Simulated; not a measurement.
Results of a calculation; reference values are marked as such.
Species: Cu V. Configuration: [Ar] 3d7 (the NIST ground configuration).

Level of theory: scalar-relativistic Kohn-Sham, LDA (Slater exchange, Perdew-Wang correlation), spin-polarised, spherical densities, finite nucleus; open shells are filled with parallel spins first; Fermi nuclear charge, rms radius 3.8823 fm (a radial shooting solver on a logarithmic mesh with Libxc functionals).

Energy parts (eV):
total: -44833.391
kinetic: 45487.120
electron-nucleus: -106285.157
Hartree: 17674.416
exchange-correlation: -1709.770

Orbitals (lengths in bohr, moments of r in powers of bohr; <r^-3> diverges for s and p1/2):
[
 {"orbital": "1s up", "occ.": "1", "eigenvalue (eV)": "-8904.154", "<r^-3>": "-", "<r^2>": "0.003667", "<1/r>": "29.11", "<r>": "0.05221"},
 {"orbital": "1s down", "occ.": "1", "eigenvalue (eV)": "-8904.126", "<r^-3>": "-", "<r^2>": "0.003667", "<1/r>": "29.11", "<r>": "0.05221"},
 {"orbital": "2s up", "occ.": "1", "eigenvalue (eV)": "-1133.631", "<r^-3>": "-", "<r^2>": "0.06560", "<1/r>": "6.311", "<r>": "0.2358"},
 {"orbital": "2s down", "occ.": "1", "eigenvalue (eV)": "-1131.416", "<r^-3>": "-", "<r^2>": "0.06545", "<1/r>": "6.319", "<r>": "0.2355"},
 {"orbital": "2p up", "occ.": "3", "eigenvalue (eV)": "-989.2935", "<r^-3>": "703.8", "<r^2>": "0.05247", "<1/r>": "6.201", "<r>": "0.2068"},
 {"orbital": "2p down", "occ.": "3", "eigenvalue (eV)": "-987.5889", "<r^-3>": "705.4", "<r^2>": "0.05232", "<1/r>": "6.208", "<r>": "0.2065"},
 {"orbital": "3s up", "occ.": "1", "eigenvalue (eV)": "-184.8673", "<r^-3>": "-", "<r^2>": "0.5636", "<1/r>": "2.034", "<r>": "0.6995"},
 {"orbital": "3s down", "occ.": "1", "eigenvalue (eV)": "-181.0191", "<r^-3>": "-", "<r^2>": "0.5677", "<1/r>": "2.026", "<r>": "0.7019"},
 {"orbital": "3p up", "occ.": "3", "eigenvalue (eV)": "-142.1433", "<r^-3>": "95.65", "<r^2>": "0.6170", "<1/r>": "1.899", "<r>": "0.7251"},
 {"orbital": "3p down", "occ.": "3", "eigenvalue (eV)": "-138.3808", "<r^-3>": "94.43", "<r^2>": "0.6240", "<1/r>": "1.888", "<r>": "0.7289"},
 {"orbital": "3d up", "occ.": "5", "eigenvalue (eV)": "-72.8263", "<r^-3>": "10.00", "<r^2>": "0.7943", "<1/r>": "1.605", "<r>": "0.7987"},
 {"orbital": "3d down", "occ.": "2", "eigenvalue (eV)": "-69.1746", "<r^-3>": "9.764", "<r^2>": "0.8270", "<1/r>": "1.584", "<r>": "0.8132"},
 {"orbital": "4s up", "occ.": "0", "eigenvalue (eV)": "-48.6027", "<r^-3>": "-", "<r^2>": "3.967", "<1/r>": "0.7120", "<r>": "1.877"},
 {"orbital": "4s down", "occ.": "0", "eigenvalue (eV)": "-47.4770", "<r^-3>": "-", "<r^2>": "4.084", "<1/r>": "0.6999", "<r>": "1.904"},
 {"orbital": "4p up", "occ.": "0", "eigenvalue (eV)": "-38.5966", "<r^-3>": "12.92", "<r^2>": "5.007", "<1/r>": "0.6309", "<r>": "2.104"},
 {"orbital": "4p down", "occ.": "0", "eigenvalue (eV)": "-37.7039", "<r^-3>": "12.31", "<r^2>": "5.184", "<1/r>": "0.6184", "<r>": "2.141"}
]

The highest occupied level is 3d down at -69.175 eV. Spin moment in Bohr magnetons: 3. The spin density at the nucleus is -1.028 e/bohr^3 (1s -0.116, 2s -2.333, 3s 1.421). The density falls to 0.001 e/bohr^3 at r = 2.43 bohr. Summed over all electrons, <r^2> = 10.93 bohr^2, which gives a Langevin (diamagnetic) susceptibility term of -8.66 x 10^-6 cm^3/mol.

Time and hardware: the calculation behind this took 0.13 s of wall time on one thread (processor not recorded).
